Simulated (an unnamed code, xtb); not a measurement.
Two isomers of C5H5BN2

We compare I, `Bn1ccc(C#C)n1`, a singlet, with II, `Bn1nccc1C#C`, a singlet. Both are isolated molecules in the gas phase, relaxed with B3LYP-D3(BJ)/def2-SVP; the shapes shown needn't be the lowest conformers.

I (Å):

```xyz
13

C    -2.1671    1.3020    0.3666
C    -0.9670    1.8389    0.0067
C     0.0123    0.9282    0.5524
C     1.4296    1.0490    0.4472
C     2.6288    1.1894    0.3356
B    -2.8657   -0.7515    1.6590
N    -1.9106    0.1399    1.0839
N    -0.5635   -0.0773    1.1903
H    -2.4713   -1.7143    2.2494
H    -4.0258   -0.4738    1.5112
H    -3.1886    1.6275    0.1860
H    -0.7737    2.7447   -0.5610
H     3.6928    1.3007    0.2435
```

II (Å):

```json
{"atom": "C", "x (Å)": "-2.8334", "y (Å)": "1.6126", "z (Å)": "0.9131"}
{"atom": "C", "x (Å)": "-1.9426", "y (Å)": "1.5885", "z (Å)": "-0.2027"}
{"atom": "C", "x (Å)": "-0.8499", "y (Å)": "0.8735", "z (Å)": "0.2369"}
{"atom": "C", "x (Å)": "0.3452", "y (Å)": "0.5311", "z (Å)": "-0.4423"}
{"atom": "C", "x (Å)": "1.3622", "y (Å)": "0.2474", "z (Å)": "-1.0405"}
{"atom": "B", "x (Å)": "-0.2952", "y (Å)": "-0.2482", "z (Å)": "2.4604"}
{"atom": "N", "x (Å)": "-1.1149", "y (Å)": "0.5031", "z (Å)": "1.5643"}
{"atom": "N", "x (Å)": "-2.3434", "y (Å)": "0.9736", "z (Å)": "1.9498"}
{"atom": "H", "x (Å)": "-0.7158", "y (Å)": "-0.4547", "z (Å)": "3.5614"}
{"atom": "H", "x (Å)": "0.7671", "y (Å)": "-0.6285", "z (Å)": "2.0575"}
{"atom": "H", "x (Å)": "-3.8156", "y (Å)": "2.0826", "z (Å)": "0.9736"}
{"atom": "H", "x (Å)": "-2.0774", "y (Å)": "2.0293", "z (Å)": "-1.1866"}
{"atom": "H", "x (Å)": "2.2639", "y (Å)": "-0.0061", "z (Å)": "-1.5657"}
```

Runs give these differences E(II) − E(I): GFN2-xTB −1.33 kcal/mol; HF/STO-3G −0.18 kcal/mol (at GFN2-xTB geometries); r2SCAN-D4/def2-SVP −1.03 kcal/mol (at GFN2-xTB geometries).

Problem. Estimate E(II) − E(I) at the level CCSD(T)/def2-SVP + ΔMP2/def2-TZVPP.

Solution. Too close to call at this level: CCSD(T)/def2-SVP + ΔMP2/def2-TZVPP gives E(II) − E(I) = −0.02 kcal/mol.

How the difference moves with the method:

```tsv
level	geometry	E(II) − E(I) (kcal/mol)	departure from the last row (kcal/mol)	job, with rough time for the two
GFN2-xTB	GFN2-xTB	−1.33	−1.31	optimisation
HF/STO-3G	GFN2-xTB	−0.18	−0.17	single point, 3.5 s
r2SCAN-D4/def2-SVP	GFN2-xTB	−1.03	−1.02	single point, 17 s
B3LYP-D3(BJ)/def2-SVP	B3LYP-D3(BJ)/def2-SVP	−0.81	−0.80	optimisation, 3.1 min
HF/def2-SVP	B3LYP-D3(BJ)/def2-SVP	+0.91	+0.92	part of the CCSD(T) run
MP2/def2-SVP	B3LYP-D3(BJ)/def2-SVP	−0.35	−0.33	part of the CCSD(T) run
CCSD(T)/def2-SVP	B3LYP-D3(BJ)/def2-SVP	+0.03	+0.05	single point
CCSD(T)/def2-SVP + ΔMP2/def2-TZVPP	B3LYP-D3(BJ)/def2-SVP	−0.02		single point, 3.9 min
```

As drawn, both hold the same kinds of bond in the same numbers.

The largest departure from CCSD(T)/def2-SVP + ΔMP2/def2-TZVPP is that of GFN2-xTB, 1.31 kcal/mol. The last row adds to CCSD(T) the change of the MP2 difference between the two basis sets, here −0.05 kcal/mol.

With thermal terms from frequencies at re-optimised GFN2-xTB minima (ideal gas, soft modes damped towards free rotors, one conformer each, 298.15 K, 1 atm): on the last row, ΔE + ΔZPE = +0.03, ΔH = +0.02, ΔG = +0.07 kcal/mol.

The correlated steps freeze 8 core orbitals. Programs: unnamed code, xtb 6.7.1; the last row on 2 threads of Intel(R) Xeon(R) Processor @ 2.50GHz (Skylake/Cascade Lake) on a shared host.
